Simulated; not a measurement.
Basis sets compared for AlH2(NCO) (CH₂AlNO). The state is a singlet with charge 0. Geometry r2SCAN-D4/def2-TZVP. The program on 2 threads of AMD EPYC 7R13 on a shared host; times are rough, and most runs start from earlier orbitals.

```tsv
atom	x (Å)	y (Å)	z (Å)
Al1	-0.965	0.726	0.269
H2	-1.513	0.688	1.744
H3	-1.553	1.616	-0.889
N4	0.418	-0.308	-0.117
C5	1.351	-1.016	-0.377
O6	2.261	-1.706	-0.630
```

B3LYP takes the VWN-RPA correlation.

Binding counts from free atoms (Al doublet, H doublet, N quartet, C triplet, O triplet) in the same basis, without a counterpoise term.

```
           level  functions  energy (Eh)  HOMO (eV)  LUMO (eV)  binding per atom (eV)  wall time
        HF/6-31G         44    -410.1852     -11.36       0.84                   2.23     0.25 s
 PBE-D4/def2-SVP         70    -411.2305      -6.89      -2.41                   4.35      0.5 s
  B3LYP-D4/6-31G         44    -411.6790      -7.90      -2.02                   3.75     0.55 s
PBE0-D4/def2-SVP         70    -411.2500      -8.25      -1.66                   4.17     0.65 s
```

(1) Estimate the rows for HF/def2-TZVP, PBE-D4/def2-TZVP, B3LYP-D4/def2-TZVP, PBE0-D4/def2-TZVP.

Answers

(1) 
| level | functions | energy (Eh) | HOMO (eV) | LUMO (eV) | binding per atom (eV) | wall time |
| --- | --- | --- | --- | --- | --- | --- |
| HF/def2-TZVP | 142 | -410.3952 | -11.58 | 0.97 | 2.77 | 0.75 s |
| PBE-D4/def2-TZVP | 142 | -411.5119 | -7.03 | -2.49 | 4.30 | 0.95 s |
| B3LYP-D4/def2-TZVP | 142 | -411.8668 | -8.14 | -1.95 | 4.15 | 1.1 s |
| PBE0-D4/def2-TZVP | 142 | -411.5296 | -8.35 | -1.73 | 4.13 | 1.2 s |
